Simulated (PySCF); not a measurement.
Symmetry of computed structures. The calculation used PBE0/def2-SVPD in PySCF (dipole) on a GFN2-xTB geometry, gas phase. The symmetry is that of the one conformer found, every atom within 0.08 Å of its image; none is proved a minimum here.

Problem. Point group, rotor type and polarity of `[CH3:1][CH2:2][n:3]1[cH:4][c:5]([CH3:6])[cH:7][n:8]1` with C1–C2–N3–C4 -80°?

Solution. C1; near-prolate asymmetric top; symmetry number 1; this conformer is chiral (no improper operation); dipole 2.29 D; A, B, C = 5199, 1314, 1148 MHz.

Problem. What symmetry has `[F:1][CH:2]([F:3])[O:4][c:5]1[cH:6][cH:7][cH:8][cH:9][n:10]1` with F1–C2–O4–C5 122°, C2–O4–C5–C6 179°?

Solution. Cs; near-prolate asymmetric top; symmetry number 1; 2 operations, which sort the 15 atoms into 14 sets; dipole 4.28 D, in the ab plane, which is the mirror.

Problem. `[CH3:1][SiH2:2][S:3][CH3:4]` with C1–Si2–S3–C4 180°, H–C4–S3–Si2 61° (nearest H): symmetry, top, dipole?

Solution. Cs; near-prolate asymmetric top; symmetry number 1; 2 operations, which sort the 12 atoms into 9 sets; dipole 1.18 D, in the ab plane, which is the mirror; A, B, C = 10547, 2324, 1995 MHz.

Run times: 3 timed runs behind this (TDDFT PBE0/def2-SVPD; inputs of 12 to 18 atoms) needed 12 to 53 s of wall time each, on one thread of Arm Neoverse V1 or Arm Neoverse V2 (where recorded). Some hosts were shared with other jobs.
